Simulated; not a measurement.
Nd4+, 56 electrons, occupied as [Xe] 4f2.

Method: scalar-relativistic Kohn-Sham, LDA (Slater exchange, Perdew-Wang correlation), spin-polarised, spherical densities, finite nucleus; open shells are filled with parallel spins first (spin-orbit coupling, left out, can overturn this in heavy ions); Fermi nuclear charge, rms radius 4.9123 fm; computed with a radial shooting solver on a logarithmic mesh with Libxc functionals.

Energy parts (hartree):
| part | energy |
|---|---|
| total | -9613.6574 |
| kinetic | 10228.8563 |
| electron-nucleus | -23250.9608 |
| Hartree | 3621.8721 |
| exchange-correlation | -213.4251 |

Orbitals (lengths in bohr, moments of r in powers of bohr):
orbital  occ.  eigenvalue (hartree)      <r^4>
1s down     1             -1595.107  1.530e-06
1s up       1             -1595.107  1.530e-06
2s up       1             -259.6525  0.0002495
2s down     1             -259.6517  0.0002494
2p up       3             -232.4419  0.0001835
2p down     3             -232.4414  0.0001835
3s up       1             -57.88918   0.009983
3s down     1             -57.86311   0.009971
3p up       3             -49.30493    0.01042
3p down     3             -49.27911    0.01040
3d up       5             -37.35232   0.008514
3d down     5             -37.33199   0.008495
4s up       1             -13.04931     0.2479
4s down     1             -12.98554     0.2480
4p up       3             -10.22044     0.3223
4p down     3             -10.15701     0.3227
4d up       5              -6.19091     0.5124
4d down     5              -6.12859     0.5148
5s up       1              -3.07548      6.772
5s down     1              -3.04273      6.907
5p up       3              -2.31817      11.30
5p down     3              -2.29279      11.58
4f up       2              -1.86790      2.209
4f down     0              -1.81160      2.343

The highest occupied level is 4f up at -50.828 eV. Spin moment in Bohr magnetons: 2. Summed over all electrons, <r^2> = 33.82 bohr^2, which gives a Langevin (diamagnetic) susceptibility term of -26.8 x 10^-6 cm^3/mol. The spin density at the nucleus is -0.135 e/bohr^3 (1s 0.004, 2s -0.271, 3s -3.421, 4s 0.104, 5s 3.449). The electron density at the nucleus is 4.705e+05 e/bohr^3 (large components only). The density falls to 0.001 e/bohr^3 at r = 3.22 bohr.

Time and hardware: the run behind this took 0.32 s of wall time on one thread (processor not recorded).
